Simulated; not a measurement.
Neutral darmstadtium, configuration [Rn] 5f14 6d7 7s1 7d2 (a chosen configuration; the ground configuration is not known). All-electron calculation, scalar-relativistic Kohn-Sham, exchange-only PBE, spin-polarised, spherical densities, finite nucleus; open shells are filled with parallel spins first (spin-orbit coupling, left out, can overturn this in heavy ions); Fermi nuclear charge, rms radius 6.05 fm (estimated from 0.836 A^(1/3) + 0.57 fm). Program: a radial shooting solver on a logarithmic mesh with Libxc functionals.

Local quantities along the radius. ELF = 1/(1 + alpha^2) is the electron localisation function; alpha = (tau - tau_W)/tau_unif compares the Pauli kinetic energy density with that of the uniform gas (summed over spins); s = |grad rho|/(2 (3 pi^2)^(1/3) rho^(4/3)) is the reduced gradient. tau is taken from the large components.

r (bohr)    ELF    alpha       s
0.001087  1.000  0.01948  0.9303
0.001286  0.999  0.02266  0.8750
0.001533  0.999  0.02699  0.8274
0.001814  0.999  0.03247  0.7913
0.002163  0.998  0.04027  0.7628
0.002579  0.997  0.05126  0.7438
0.003051  0.996  0.06631  0.7344
0.003638  0.992  0.08972  0.7333
0.004304  0.985   0.1239  0.7405
0.005132  0.968   0.1806  0.7552
0.006071  0.933   0.2681  0.7735
0.007239  0.852   0.4174  0.7897
0.008564  0.709   0.6410  0.7889
0.01021   0.518   0.9655  0.7481
0.01218   0.375    1.292  0.6450
0.0144    0.334    1.411  0.5000
0.01718   0.396    1.235  0.3601
0.02032   0.532   0.9379  0.2919
0.02423   0.676   0.6927  0.2943
0.02866   0.748   0.5809  0.3427
0.03418   0.737   0.5975  0.4141
0.04043   0.629   0.7687  0.4714
0.04821   0.442    1.124  0.4613
0.05749   0.348    1.370  0.3360
0.068     0.431    1.148  0.2121
0.08109   0.612   0.7958  0.2066
0.09592   0.696   0.6613  0.2907
0.1144    0.617   0.7883  0.3958
0.1353    0.412    1.196  0.4057
0.1613    0.347    1.373  0.2430
0.1909    0.527   0.9475  0.1601
0.2276    0.692   0.6669  0.2516
0.2714    0.663   0.7125  0.4138
0.321     0.441    1.127  0.5227
0.3828    0.291    1.560  0.3680
0.4528    0.473    1.055  0.2023
0.54      0.644   0.7432  0.2675
0.6388    0.611   0.7985  0.3862
0.7617    0.497    1.007  0.4696
0.901     0.445    1.116  0.4856
1.074     0.490    1.021  0.4973
1.281     0.540   0.9231  0.5599
1.516     0.529   0.9427  0.6570
1.807     0.480    1.042  0.7878
2.138     0.420    1.174  0.9698
2.549     0.323    1.448   1.277
3.016     0.163    2.265   1.676
3.596     0.042    4.769   1.813
4.254     0.030    5.641   1.046
5.072     0.086    3.268  0.4360
6.048     0.161    2.282  0.6028
7.155     0.182    2.122  0.9646
8.532     0.149    2.385   1.460
10.09     0.094    3.114   2.111
12.03     0.042    4.774   3.173
14.24     0.014    8.341   5.029
16.98     0.003    18.36   9.223
20.08     0.000    50.19   18.63
23.95     0.000    194.4   44.19

On this mesh the ELF has minima near r = 0.014, 0.057, 0.16, 0.38, 0.90, 4.3 bohr, which separate the shells, and maxima near 0.029 (0.75), 0.096 (0.70), 0.23 (0.69), 0.54 (0.64), 1.3 (0.54), 7.2 (0.18).

Time and hardware: the calculation behind this took 0.48 s on one thread (processor not recorded).
